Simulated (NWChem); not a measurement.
|  | SMILES | formula | geometry optimised at |
|---|---|---|---|
| A | O1CO[SiH]1O | CH4O3Si | PBE0/def2-SVP |
| B | O[Si@@H](F)[SiH2]Cl | Si2H4OClF | PBE0/def2-SVP |
| C | [SiH](O)(C=O)O | CH4O3Si | PBE0/def2-SVP |
| D | O=C(O)[SiH2]O | CH4O3Si | PBE0/def2-SVP |

Question: Rank by dipole moment, lowest first, as NWChem gives it at PBE0/def2-TZVP. Flexible species stand in one conformer each, which need not be the lowest.

Answer: A (0.97 D), B (1.33 D), D (1.87 D), C (2.20 D)
